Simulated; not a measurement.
Isolated molecules relaxed with PBE0-D4/def2-TZVP; ΔE leaves out vibrations. CBS: MP2 limit from def2 TZ/QZ plus the TZ coupled-cluster correction, frozen cores. This one scheme is used for every species. DFT in def2-TZVPP. HSE06 is defined as in plane-wave codes. def2 core potentials past Kr. For Te outer-core shells are correlated without core-valence functions, which leaves a few kJ/mol of doubt a bond. One conformer a species, not always the lowest.

Reaction (hydrogenolysis of a C–N bond): `NC#C[TeH]` + H₂ → `C#C[TeH]` + NH₃

```csv
level,ΔE (eV)
HSE06-D4,-0.55
PBE-QIDH,-0.65
MP2/def2-SVP,-0.58
MP2/CBS(def2),-0.75
```

Task: What does CCSD(T)/CBS give? (Estimate.)

Result: the program gave: -0.78 eV. The listed levels differ from it by 0.23, 0.13, 0.20, 0.03 eV.

Task: What do rigid-rotor, harmonic-oscillator terms from PBE0-D4/def2-TZVP frequencies (298.15 K, 1 bar) make of the CCSD(T)/CBS value? (Best estimate.)

Result: the program gave: ΔZPE = +0.18 eV, ΔH = -0.63 eV, ΔS = 25 J/(mol·K), ΔG = -0.71 eV.

Largest T1 diagnostic among the species: 0.013.

From BLYP to BHLYP (50 % exact exchange), in def2-TZVPP and without D4, ΔE moves by −0.08 eV. At CCSD(T), def2-SVP lies +0.16 eV from the extrapolated value and def2-TZVPP +0.01 eV.

CCSD(T)/CBS has its own doubt, a few kJ/mol and more with outer-core shells, so smaller differences from it don't rank the levels.

Wall times of runs on species here (2 to 7 atoms): PBE0-D4/def2-TZVPP single point (4 runs), 0.05 to 3 s each; CCSD(T)/def2-SVP single point (4 runs), 0.1 to 5.5 s each; CCSD(T)/def2-TZVPP single point (4 runs), 0.1 s to 1.9 min each; PBE0-D4/def2-TZVP vibrational analysis (4 runs), 0.15 s to 1.9 min each. They ran on 2 threads of AMD EPYC 7R13 or Arm Neoverse V1 (where recorded). Some hosts were shared, and the program was a development build.
